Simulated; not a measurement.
PBE against B3LYP (VWN5) for CH(SiH3)3, multiplicity 1. Each level is taken at its own relaxed geometries (where no basis is named, def2-TZVP; DFT functionals carry a dispersion term only where D3 is named).

The structure compared is the lowest at B3LYP (VWN5) among those that both levels reach and that pass the checks made (modes over 15 cm⁻¹, clear bonding, no singlet with degenerate open orbitals and, where defined, T1 under 0.022 for singlets or 0.03 for open shells and <S²> within 0.1 of the pure value). Its geometry at B3LYP (VWN5):

```xyz
14

C     -0.2266    -0.3332    -0.2522
Si    -0.4421    -0.7985     1.5616
H     -1.8583    -1.1373     1.8427
H      0.4004    -1.9691     1.9133
H     -0.0454     0.3382     2.4280
Si     1.5773    -0.3874    -0.7960
H      2.4157     0.3918     0.1473
H      2.0669    -1.7871    -0.8204
H      1.7405     0.1920    -2.1529
Si    -1.0519     1.3083    -0.6730
H     -1.2166     1.4419    -2.1408
H     -2.3901     1.4080    -0.0382
H     -0.2198     2.4349    -0.1847
H     -0.7501    -1.1026    -0.8346
```
Charge 0, spin multiplicity 1.

| quantity | PBE | B3LYP (VWN5) | PBE − B3LYP (VWN5) |
|---|---|---|---|
| Cs saddle (mode on H atoms) above the C3 minimum (kcal/mol) | 0.7 | 0.7 | 0.0 |
| mean C–H bond (Å) | 1.105 | 1.098 | +0.007 |
| mean C–Si bond (Å) | 1.888 | 1.885 | +0.003 |
| mean Si–H bond (Å) | 1.497 | 1.484 | +0.013 |
| highest mode (cm⁻¹) | 2980 | 3016 | -36 |
| harmonic zero-point energy (kcal/mol) | 55.95 | 57.89 | -1.94 |

Energy differences are electronic, without zero-point terms. The ab initio and DFT runs are restricted. Only some starts were tried; other isomers or loose complexes may lie lower. Modes are matched by rank, not by symmetry. 

B3LYP (VWN5) is itself an approximate functional, so these are differences between two approximations. Differences are taken before rounding.
Bonds are judged by distance (1.2 times the sum of covalent radii, 1.32 for bridging hydrogen, 1.5 where pieces are held stiffly; atoms across a flat four-ring of two O, N, S or halogen bridges, and doubly bridged s-block atoms, are not joined).
